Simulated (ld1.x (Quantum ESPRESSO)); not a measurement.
PBE ultrasoft dataset for tungsten, scalar-relativistic all-electron reference.

The input file (ld1.x (Quantum ESPRESSO) 7.5):

```
&input
   title='W', zed=74., rel=1, dft='PBE', iswitch=3,
   config='[Xe] 4f13.5 5d4.5 6s2 6p0',
   nld=4, rlderiv=2.70, eminld=-8.0, emaxld=5.0, deld=0.04
 /
 &inputp
   pseudotype=3, tm=.true., lloc=-1, rcloc=2.20,
   nlcc=.true., new_core_ps=.true., rcore=0.55,
   which_augfun='PSQ', rmatch_augfun=0.75,
   file_pseudopw='W.UPF', file_wfcaegen='ae.wfc', file_wfcncgen='nc.wfc', file_beta='beta', file_chi='chi', file_wfcusgen='us.wfc'
 /
8
5S  1  0   2.00   0.00  1.35  1.50  0.0
6S  2  0   2.00   0.00  1.35  1.50  0.0
5P  2  1   6.00   0.00  1.85  2.50  0.0
6P  3  1   0.00   0.00  1.85  2.50  0.0
5D  3  2   4.50   0.00  1.60  1.85  0.0
5D  3  2   0.00   0.60  1.60  1.85  0.0
4F  4  3  13.50   0.00  0.85  1.05  0.0
4F  4  3   0.00   1.10  0.85  1.05  0.0
 &test
   configts(1)='4f13.5 5s2 5p6 5d4.5 6s2 6p0'
 /
```

Command:

```bash
ld1.x < W.in > W.out
```

Resulting log (shortened: banner, matrices, multipoles, cross overlaps and the repeated all-electron block are left out):

```
Program LD1 v.7.5
     --------------------------- All-electron run ----------------------------

     W
     scalar relativistic calculation

     atomic number is 74.00
     dft =PBE   lsd =0 sic =0 latt =0  beta=0.20 tr2=1.0E-14
     Exchange-correlation= PBE
                           (   1   4   3   4   0   0   0)
     mesh =1273 r(mesh) =  99.08072 a.u. xmin = -7.00 dx = 0.01250
     1 Ry =  13.60569312 eV, c = 137.03599908

     n l     nl                  e(Ry)          e(Ha)          e(eV)
     1 0     1S 1( 2.00)     -5108.3763     -2554.1882    -69503.0007
     2 0     2S 1( 2.00)      -881.9986      -440.9993    -12000.2029
     2 1     2P 1( 6.00)      -771.3067      -385.6533    -10494.1622
     3 0     3S 1( 2.00)      -203.4683      -101.7341     -2768.3266
     3 1     3P 1( 6.00)      -170.6945       -85.3472     -2322.4168
     4 0     4S 1( 2.00)       -42.2733       -21.1366      -575.1575
     4 1     4P 1( 6.00)       -31.5133       -15.7567      -428.7604
     3 2     3D 1(10.00)      -133.0231       -66.5116     -1809.8717
     5 0     5S 1( 2.00)        -5.9587        -2.9793       -81.0717
     5 1     5P 1( 6.00)        -3.2838        -1.6419       -44.6784
     4 2     4D 1(10.00)       -17.8823        -8.9412      -243.3014
     4 3     4F 1(13.50)        -2.7656        -1.3828       -37.6284
     5 2     5D 1( 4.50)        -0.3664        -0.1832        -4.9854
     6 0     6S 1( 2.00)        -0.4243        -0.2121        -5.7724
     6 1     6P 1( 0.00)        -0.0985        -0.0493        -1.3407

     final scf error:  7.6E-15 reached in  26 iterations

     Etot =  -32283.906688 Ry,  -16141.953344 Ha, -439244.927205 eV

     Ekin =   35579.780975 Ry,   17789.890487 Ha,  484087.581328 eV
     Encl =  -79807.792048 Ry,  -39903.896024 Ha,-1085840.327424 eV
     Eh   =   12588.898914 Ry,    6294.449457 Ha,  171280.695382 eV
     Exc  =    -644.794529 Ry,    -322.397265 Ha,   -8772.876491 eV

     normalization and overlap integrals

     s(1S/1S) =  1.000000  <r> =   0.0183  <r2> =    0.0005  r(max) =   0.0115
     s(2S/2S) =  1.000000  <r> =   0.0776  <r2> =    0.0071  r(max) =   0.0653
     s(2P/2P) =  1.000000  <r> =   0.0694  <r2> =    0.0059  r(max) =   0.0541
     s(3S/3S) =  1.000000  <r> =   0.2010  <r2> =    0.0462  r(max) =   0.1842
     s(3P/3P) =  1.000000  <r> =   0.2013  <r2> =    0.0470  r(max) =   0.1842
     s(4S/4S) =  1.000000  <r> =   0.4491  <r2> =    0.2277  r(max) =   0.4204
     s(4P/4P) =  1.000000  <r> =   0.4774  <r2> =    0.2592  r(max) =   0.4419
     s(3D/3D) =  1.000000  <r> =   0.1824  <r2> =    0.0390  r(max) =   0.1490
     s(5S/5S) =  1.000000  <r> =   1.0595  <r2> =    1.2612  r(max) =   0.9593
     s(5P/5P) =  1.000000  <r> =   1.2366  <r2> =    1.7344  r(max) =   1.0870
     s(4D/4D) =  1.000000  <r> =   0.5101  <r2> =    0.3014  r(max) =   0.4531
     s(4F/4F) =  1.000000  <r> =   0.5987  <r2> =    0.4478  r(max) =   0.4257
     s(5D/5D) =  1.000000  <r> =   2.0024  <r2> =    4.8958  r(max) =   1.4673
     s(6S/6S) =  1.000000  <r> =   3.1423  <r2> =   11.2967  r(max) =   2.6404
     s(6P/6P) =  1.000000  <r> =   4.8128  <r2> =   27.3152  r(max) =   3.7004

     ------------------------ End of All-electron run ------------------------

     --------------------- Generating US pseudopotential ---------------------

      Generating local potential from pseudized AE potential:
      Matching radius rcloc =   2.2000

      Local pseudo, rcloc= 2.217 Estimated cut-off energy=     5.09 Ry

      Computing core charge for nlcc:

       r > 0.55 : true rho core
      Core charge pseudized with two Bessel functions
      Integrated core pseudo-charge :  26.62
      Wfc-us  5S rcutus= 1.486  Estimated cut-off energy=    24.15 Ry
      Wfc-us  6S rcutus= 1.486  Estimated cut-off energy=    45.94 Ry
      Wfc-us  5P rcutus= 2.512  Estimated cut-off energy=    14.18 Ry
      Wfc-us  6P rcutus= 2.512  Estimated cut-off energy=    10.83 Ry
      Wfc-us  5D rcutus= 1.861  Estimated cut-off energy=    32.85 Ry
      Wfc-us  5D rcutus= 1.861  Estimated cut-off energy=    36.13 Ry
      Wfc-us  4F rcutus= 1.047  Estimated cut-off energy=   146.95 Ry
      Wfc-us  4F rcutus= 1.047  Estimated cut-off energy=   243.94 Ry

     Q pseudized with Bessel functions
     Expected ecutrho=     981.9266 due to l1=  3   l2=  3

     ------------------- End of pseudopotential generation -------------------

     Computing logarithmic derivative in   2.69044
     Computing logarithmic derivative in   2.69044
     Computing the partial wave expansion
     R is outside the sphere for l=    0 j= 0.00
     R is outside the sphere for l=    0 j= 0.00
     R is outside the sphere for l=    1 j= 0.00
     R is outside the sphere for l=    1 j= 0.00
     R is outside the sphere for l=    2 j= 0.00
     R is outside the sphere for l=    2 j= 0.00
     R is outside the sphere for l=    3 j= 0.00
     R is outside the sphere for l=    3 j= 0.00

     ---------------------- Testing the pseudopotential ----------------------

     W
     scalar relativistic calculation

     atomic number is 74.00   valence charge is 28.00
     dft =PBE   lsd =0 sic =0 latt =0  beta=0.20 tr2=1.0E-14
     mesh =1273 r(mesh) =  99.08072 xmin = -7.00 dx = 0.01250

     n l     nl             e AE (Ry)        e PS (Ry)    De AE-PS (Ry)
     4 3     4F   1(13.50)       -2.76563       -2.76555       -0.00008
     1 0     5S   1( 2.00)       -5.95866       -5.95861       -0.00005
     2 1     5P   1( 6.00)       -3.28380       -3.28376       -0.00004
     3 2     5D   1( 4.50)       -0.36642       -0.36641       -0.00002
     2 0     6S   1( 2.00)       -0.42426       -0.42426       -0.00000
     3 1     6P   1( 0.00)       -0.09854       -0.09854       -0.00000

     eps = 3.7E-15  iter =  6

     Etot =  -32283.906688 Ry,  -16141.953344 Ha, -439244.927205 eV
     Etotps =  -886.113766 Ry,    -443.056883 Ha,  -12056.191974 eV

     Ekin =     169.688925 Ry,      84.844462 Ha,    2308.735440 eV
     Encl =   -1475.645767 Ry,    -737.822883 Ha,  -20077.183459 eV
     Ehrt =     701.334569 Ry,     350.667284 Ha,    9542.142919 eV
     Ecxc =    -213.636645 Ry,    -106.818322 Ha,   -2906.674626 eV
     (Ecc =    -122.860471 Ry,     -61.430236 Ha,   -1671.601866 eV)
     Epseu=     -67.854849 Ry,     -33.927424 Ha,    -923.212249 eV

     ---------------------- End of pseudopotential test ----------------------
```

Generation and configuration tests took about 2 s on one core of a shared server CPU.

Transferability test of the new file with ld1.x, input:

```
&input
   title='W', zed=74., rel=1, dft='PBE', iswitch=2,
   config='[Xe] 4f13.5 5d4.5 6s2 6p0'
 /
 &test
   file_pseudo='W.UPF', nconf=8,
   configts(1)='4f13.5 5s2 5p6 5d4.5 6s2 6p0',
   configts(2)='4f14 5s2 5p6 5d4 6s2 6p0',
   configts(3)='4f14 5s2 5p6 5d4 6s1 6p0',
   configts(4)='4f14 5s2 5p6 5d4 6s0 6p0',
   configts(5)='4f14 5s2 5p6 5d5 6s1 6p0',
   configts(6)='4f14 5s2 5p6 5d3 6s2 6p0',
   configts(7)='4f13 5s2 5p6 5d4 6s2 6p0',
   configts(8)='4f14 5s2 5p6 5d3 6s2 6p1'
 /
```

```bash
ld1.x < W.test.in > W.test.out
```

Pseudopotential blocks of its output, shortened (energy terms left out):

```
     ---------------------- Testing the pseudopotential ----------------------

     n l     nl             e AE (Ry)        e PS (Ry)    De AE-PS (Ry)
     4 3     4F   1(13.50)       -2.76563       -2.76555       -0.00008
     1 0     5S   1( 2.00)       -5.95866       -5.95861       -0.00005
     2 1     5P   1( 6.00)       -3.28380       -3.28376       -0.00004
     3 2     5D   1( 4.50)       -0.36642       -0.36641       -0.00002
     2 0     6S   1( 2.00)       -0.42426       -0.42426       -0.00000
     3 1     6P   1( 0.00)       -0.09854       -0.09854       -0.00000

     eps = 1.4E-15  iter =  6

     Etot =  -32283.906688 Ry,  -16141.953344 Ha, -439244.927206 eV
     Etotps =  -886.113766 Ry,    -443.056883 Ha,  -12056.191978 eV

     ---------------------- End of pseudopotential test ----------------------
```

The test run then stopped with an error in chargeps: “negative rho”.
